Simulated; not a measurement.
Species: neutral molybdenum. Configuration: [Ar] 3d10 4s2 4p5 4d5 5s1 6s1 (not the ground configuration). Calculated with a radial shooting solver on a logarithmic mesh with Libxc functionals: scalar-relativistic Kohn-Sham, TASK exchange with Perdew-Wang LDA correlation, spin-polarised, spherical densities, finite nucleus; open shells are filled with parallel spins first (spin-orbit coupling, left out, can overturn this in heavy ions); meta-GGA in the generalised Kohn-Sham scheme; Fermi nuclear charge, rms radius 4.4091 fm.

Unscreened Slater integrals over Kohn-Sham orbitals (cm^-1). They are taken over the spin-up orbitals.

F0(6s,6s): 21649
F0(6s,5s): 26221
G0(6s,5s): 642.70
F0(6s,4d): 26658
G2(6s,4d): 475.21
F0(6s,4p): 26823
G1(6s,4p): 245.79
F0(5s,5s): 68411
F0(5s,4d): 80946
G2(5s,4d): 17287
F0(5s,4p): 85373
G1(5s,4p): 6948.0
F0(4d,4d): 116850
F2(4d,4d): 58148
F4(4d,4d): 37824
F0(4d,4p): 133710
F2(4d,4p): 64610
G1(4d,4p): 80269
G3(4d,4p): 48752
F0(4p,4p): 160290
F2(4p,4p): 84155

Derived for the open shells (J is the average intra-shell exchange parameter used in DFT+U). 4p: J = F2/5 = 16830 cm^-1. 4d: Racah B = F2/49 - 5 F4/441 = 757.9 cm^-1, C = 35 F4/441 = 3002 cm^-1, C/B = 3.96, F4/F2 = 0.650, J = (F2 + F4)/14 = 6855 cm^-1.

Time and hardware: the run behind this took 0.29 s on one thread (processor not recorded).
